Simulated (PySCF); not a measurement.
# Finite-field polarisability of S⁺ (sulfur, charge +1)

[Ne] 3s2 3p3, high-spin 4S determinant. Computed with PySCF 2.14 in aug-cc-pV(Q+d)Z, with no relativity, point nucleus. Frozen: [Ne]. Energy changes in a uniform field (μhartree):

```tsv
axis	F (au)	HF	MP2	CCSD	CCSD(T)
x	0.0043	-100.875	-98.098	-97.962	-97.932
x	0.0086	-403.589	-392.489	-391.946	-391.824
```

(1) Derive α along x at CCSD(T) from the two fields.

(2) And the mean polarisability at each level?

Answers

(1) With ΔE = −αF²/2 − γF⁴/24, α = −(16 ΔE(F) − ΔE(2F))/(6F²) = 10.59 bohr³.

(2) HF 10.91, MP2 10.61, CCSD 10.60, CCSD(T) 10.59 bohr³.
